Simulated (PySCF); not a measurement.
Unknown compound

The spectra below were simulated for a compound C7H4ClFO.

1H NMR (400 MHz, computed): δ 8.53 (m, 1H), 7.92 (m, 1H), 7.54 (m, 1H), 7.50 (m, 1H).

13C{1H} NMR (computed): δ 173.9, 173.4, 143.8, 140.8, 129.4, 124.5, 124.2.

Calculated, not measured (PySCF): shieldings: GIAO PBE0/pcSseg-1, geometry: GFN2-xTB. Isolated molecule, single conformer, no relativistic terms.

References, each an isolated molecule treated in the same way: TMS for 1H (σref 31.72), 13C (σref 186.93).

Task: Which of these isomers gave the spectra?
A. O=C(F)c1ccc(Cl)cc1
B. O=c1cccc(F)c(Cl)c1
C. O=C(Cl)c1cccc(F)c1
D. O=C(Cl)c1ccccc1F
E. O=C(Cl)c1ccc(F)cc1
F. O=C(F)c1cccc(Cl)c1

Result: D. 

- Rings plus π bonds: 5 (1 ring in the answer).
- 7 carbon signals for 7 carbons: no two carbons are equivalent.
- Carbon types of the structure: 3 × C, 4 × CH, which accounts for all hydrogens.
- δC 173.9: carbonyl carbon.
- δC 173.4: aromatic carbon bearing fluorine; the electronegative substituent deshields the carbon that carries it.
- δC 143.8, 140.8, 129.4, 124.5: aromatic CH.
- δC 124.2: substituted aromatic carbon.
- δH 8.53, 7.92, 7.54, 7.50: hydrogen on an aromatic CH.

The others: O=c1cccc(F)c(Cl)c1 has carbons computed at 182.8, 171.0, 152.5, 151.6, 148.9, 136.7, 122.1; O=C(Cl)c1ccc(F)cc1 would give 5 carbon signals, not 7; O=C(F)c1ccc(Cl)cc1 would give 5 carbon signals, not 7; O=C(F)c1cccc(Cl)c1 has carbons computed at 165.0, 147.1, 142.3, 139.1, 137.9, 135.5, 131.4; O=C(Cl)c1cccc(F)c1 has carbons computed at 176.1, 172.6, 138.7, 135.8, 133.0, 129.4, 127.9.

Carbons that carry Cl, above all several Cl atoms, come out too deshielded, partly because spin–orbit coupling is missing. Splittings by 19F in the carbon and heteronuclear signals aren't shown, as no couplings were computed. Shifts are as computed. Against solution values, carbons near 30 ppm lie about +3 ppm off and those near 130 ppm about +5 ppm; carbons on Cl a further +6 ppm. Of 1211 compounds with measured shifts, 218 miss one by over three times the rms of a fit or turn the order of signals round; such compounds aren't used in these exercises. Multiplicities follow the n + 1 count of equivalent neighbours, as no J values were calculated; m marks all less simple cases, F and P coupling included.

Timing: 6 timed runs behind this (PBE0/pcSseg-1 NMR shielding; inputs of 14 atoms) took 29 s to 1.8 min of wall time each (median 32 s), on one thread of various Arm Neoverse processors (where recorded). Some hosts were shared with other jobs.
